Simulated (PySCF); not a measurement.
Constitutional and geometric isomers with formula CH3B2N. Gas-phase values, no solvent. One relaxed conformer stands for each flexible species; it need not be the lowest. Strings in code marks are SMILES.

Computed with PBE0-D3(BJ)/def2-TZVP (PySCF). Excitations are Tamm–Dancoff values on a coarser integration grid. The basis has no diffuse functions, so Rydberg states are missing or too high.

```csv
species,HOMO (eV),brightest of the four lowest singlets (TDA) (eV),S1 oscillator strength,LUMO (eV)
`BBC#N`,-9.04,–,0.002,-3.02
`B1B=C1N`,-6.59,[?],0.005,[?]
`B=C=BN`,-6.45,–,[?],[?]
`B=NB=C`,-5.87,4.80,0.000,-1.53
`C=BB=N`,-6.90,[?],0.000,-2.39
`BB=C=N`,-6.41,4.61,0.000,-3.24
`[H]/B=C/N=B`,-5.96,5.33,0.000,[?]
`NB1B=C1`,[?],5.79,0.005,-1.95
```

Task: Complete the blanks.

Result: 
- `B1B=C1N`, brightest of the four lowest singlets (TDA) (eV): 5.47
- `B1B=C1N`, LUMO (eV): -2.14
- `B=C=BN`, S1 oscillator strength: 0.000
- `B=C=BN`, LUMO (eV): -1.15
- `C=BB=N`, brightest of the four lowest singlets (TDA) (eV): 6.25
- `[H]/B=C/N=B`, LUMO (eV): -1.72
- `NB1B=C1`, HOMO (eV): -7.11
